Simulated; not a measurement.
Q: The neptunium ion Np5+, 88 electrons, occupied as [Rn] 5f2. Method: non-relativistic Kohn-Sham, LB94 model potential, spin-polarised, spherical densities, point nucleus; open shells are filled with parallel spins first (spin-orbit coupling, left out, can overturn this in heavy ions); relativity is left out, which matters for an element this heavy; computed with a radial shooting solver on a logarithmic mesh with Libxc functionals. Some entries of the table are withheld. Estimate them.

orbital,occ.,eigenvalue (eV),<r^2> (bohr^2)
1s down,1,-103037.6,0.0003526
1s up,1,-103037.6,0.0003526
2s down,1,-17979.52,0.005407
2s up,1,-17979.51,0.005407
2p down,3,-17411.68,0.003966
2p up,3,-17411.66,0.003966
3s up,1,-4604.782,0.03250
3s down,1,-4604.636,0.03250
3p up,3,-4324.245,0.02962
3p down,3,-4324.123,0.02962
3d up,5,-3798.103,0.02238
3d down,5,-3798.042,0.02238
4s up,1,-1221.420,0.1460
4s down,1,-1221.330,0.1461
4p up,3,-1091.041,0.1463
4p down,3,-1090.946,0.1464
4d up,5,-847.4936,0.1447
4d down,5,-847.3782,0.1448
4f up,7,-510.0202,0.1351
4f down,7,-509.8573,0.1352
5s up,1,-317.5118,0.6102
5s down,1,-317.3162,0.6090
5p up,3,-266.6671,0.6631
5p down,3,-266.4039,0.6613
5d up,5,-177.4231,0.8135
5d down,5,-176.9893,0.8098
6s up,1,-94.7196,2.696
6s down,1,-93.6181,2.714
6p up,3,-78.7683,(1)
6p down,3,-77.7771,(2)
5f up,2,(3),1.459
5f down,0,(4),1.451
6d up,0,(5),4.913
6d down,0,(6),4.995
7s up,0,-43.9283,9.846
7s down,0,-43.6675,9.924

A: 
(1) 6p up <r^2> (bohr^2): 3.223
(2) 6p down <r^2> (bohr^2): 3.257
(3) 5f up eigenvalue (eV): -74.4937
(4) 5f down eigenvalue (eV): -73.6852
(5) 6d up eigenvalue (eV): -54.1787
(6) 6d down eigenvalue (eV): -53.5195

Cost: the calculation behind this took 0.55 s on one thread (processor not recorded).
